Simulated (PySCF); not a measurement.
# Heteronuclear NMR

Atom-mapped SMILES (the numbers label the heavy atoms): `[F:1][C:2]([Br:3])([Br:4])[Br:5]`.

PySCF 2.14.0 with density-fitted response routines calculation with geometry: PBE0-D3(BJ)/def2-SVP, J: B3LYP/pcJ-1 (pcSseg-1 on Br) and NMR shieldings at PBE0/pcSseg-1/GIAO; a single conformation, no relativistic terms, in vacuum, fast rotation and ring inversion assumed for equivalent nuclei.

Where does ¹⁹F resonate?

Results:


```tsv
atoms	environment	σ (ppm)	δ (ppm)
F1	fluorine on an sp3 carbon	162.8	22.3
```

Shieldings were converted by a linear fit to measured shifts: ¹⁹F: δ = 160.63 − 0.942σ +14.9 on sp3 carbon (rms 6.9 ppm, 221 shifts, 7.7 ppm with the 5 outliers that the fit left out vs CFCl3, solution or neat liquid). A few per cent of atoms miss by over 2 rms, more outside the fitted compound classes. Couplings are scaled by factors fitted to measured values: ¹J(C,F) × 0.77 (rms 7.3 Hz); all others are unscaled and can be 10–30 % off.

Couplings (the largest are listed; each averaged over equivalent pairs): ¹J(F1,C2) = -357.9 Hz.

On a 500 MHz spectrometer ¹⁹F resonates near 470.5 MHz, so 1 ppm is 470.5 Hz.

Relativistic effects, spin–orbit coupling among them, are left out; they matter for Br and for the light atoms bonded to it.

Of two timed runs behind this (inputs of 5 atoms), the shorter needed 29 s of wall time and the longer 30 s, on one thread of Arm Neoverse V1. Among them: PBE0/pcSseg-1 NMR shielding, 30 s. The hosts were shared with other jobs.
